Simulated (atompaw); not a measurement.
**Logarithmic derivatives: tungsten, PAW (atompaw)**

```
Element                 : W
Generator               : atompaw 4.2.0.5
Type                    : PAW
Functional              : LDA (PW92)
Relativity              : non-relativistic
Frozen core             : [Kr] 4d10 4f14
Valence charge          : 14
Reference configuration : 5s2 5p6 5d4 6s1 6p0 (charge +1)
Partial waves           : 5s (bound): rc 1.50 bohr; 6s (bound): rc 2.25 bohr; 5p (bound): rc 2.30 bohr; 6p (bound, empty): rc 2.45 bohr; 5d (bound): rc 2.45 bohr; 5d channel at 0.35 Ry: rc 2.20 bohr
Local potential         : troulliermartins scheme with l = 3 at 0 Ry, radius 2.20 bohr
Core correction         : smooth core density matched at 1.35 bohr
Augmentation charge     : sinc compensation charge, radius 1.95 bohr; PAW radius 2.45 bohr; waves and projectors: custom polynom2 7 10 vanderbiltortho
```

The phase is arctan(r·u′/u) with u = r·R(r), unwrapped; energies in Ry, scanned from -7 to 5 Ry. A pole is an energy at which the radial function vanishes at the test radius. The pseudo phase is shifted by a multiple of π to meet the all-electron one at the reference energy, and phase errors are pseudo minus all-electron; the curves can meet again beyond the range given. Levels narrower than the energy grid can be missing from the lists of poles.

**Question.** For each channel, where are the poles, and over which energies does the pseudopotential scatter like the atom?

**Answer.**

```csv
channel,radius (bohr),reference energy (Ry),"poles, all-electron","poles, pseudo",unbroken range about the reference energy with phases within 0.05 rad,phase error 1 Ry above the reference energy (rad)
s,2.47,-0.81,"-5.24, 3.20","-5.24, 2.80",below 3.6,-0.008
p,2.47,-0.50,"-3.35, 4.57","-3.36, 2.80",below 0.4,-0.077
d,2.47,-0.95,-0.20,"-0.43, -0.17",below -0.5,-3.139
```

Note: ghost state, extra bound levels that the all-electron valence spectrum of the same l lacks: d at -5.2 eV. A true bound ghost makes a file unfit for plane-wave use.

Phases in the d channel:

```tsv
E (Ry)	all-electron	pseudo
-7.00	1.407	1.398
-6.52	1.400	1.391
-6.04	1.392	1.382
-5.56	1.383	1.372
-5.08	1.371	1.360
-4.60	1.358	1.345
-4.12	1.341	1.327
-3.64	1.320	1.304
-3.16	1.289	1.272
-2.68	1.244	1.224
-2.20	1.162	1.138
-1.72	0.965	0.934
-1.24	0.048	0.020
-0.76	-1.269	-1.274
-0.28	-1.548	-4.663
0.20	-1.663	-4.804
0.68	-1.742	-4.882
1.16	-1.821	-4.950
1.64	-1.922	-5.022
2.12	-2.089	-5.113
2.60	-2.448	-5.241
3.08	-3.259	-5.444
3.56	-4.002	-5.792
4.04	-4.314	-6.323
4.52	-4.459	-6.842
5.00	-4.542	-7.171
```

Run time: the atompaw run behind this took 0.92 s of wall time on one thread (processor not recorded).
